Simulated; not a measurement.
Isolated molecules relaxed with PBE0-D4/def2-TZVP; ΔE leaves out vibrations. CBS: MP2 limit from def2 TZ/QZ plus the TZ coupled-cluster correction, frozen cores. This one scheme is used for every species. Functionals use def2-TZVPP. Each species was taken in one conformer, which may not be the lowest.

Reaction (substitution at a C–C bond): `CC(O)(F)C=N` + `NBO` → `N=COBN` + `CC(O)F`

```
             level  ΔE (kcal/mol)  difference from CCSD(T)/CBS
           ωB97X-V           -0.5                         -1.5
           ωB97M-V            0.2                         -0.8
               PBE           -1.7                         -2.7
            r2SCAN           -0.9                         -1.9
              PBE0           -1.2                         -2.2
CCSD(T)/def2-TZVPP            0.9                         -0.1
     HF/def2-QZVPP           -2.0                         -3.0
    MP2/def2-QZVPP            1.0                          0.0
      HF/CBS(def2)           -2.0                         -3.0
    CCSD/CBS(def2)            1.0                          0.0
       CCSD(T)/CBS            1.0                            0
```

Largest T1 diagnostic among the species: 0.014.

In def2-TZVPP, CCSD(T) changes the Hartree–Fock value by +2.8 kcal/mol (the triples alone add +0.0 kcal/mol) and MP2 changes it by +2.8 kcal/mol.

CCSD(T)/CBS has its own doubt, a few kJ/mol and more with outer-core shells, so smaller differences from it don't rank the levels.

Wall times of runs on species here (7 to 12 atoms): PBE0-D4/def2-TZVPP single point (4 runs), 1.8 to 10 s each on 2 to 4 threads; PBE0-D4/def2-TZVP vibrational analysis (3 runs), 62 s to 3.9 min each on 2 threads. They ran on various Arm Neoverse and Intel Xeon processors (where recorded). Some hosts were shared, and the program was a development build.
